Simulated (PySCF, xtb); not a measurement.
C4H6BFO, SMILES CB1CO/C1=C\F.

GFN2-xTB run with xtb at its own geometry gives an orbital gap of 2.74 eV and a dipole moment of 4.20 D.

Geometry: B3LYP-D3(BJ)/def2-SVP. The structure was generated by enumeration; whether it is a known compound was not checked.

Q: What does r2SCAN/def2-TZVP in PySCF give? (Estimate from the structure and the level; the computed values follow.)

A: gap 3.28 eV (levels -5.60 and -2.32 eV), dipole 3.02 D.
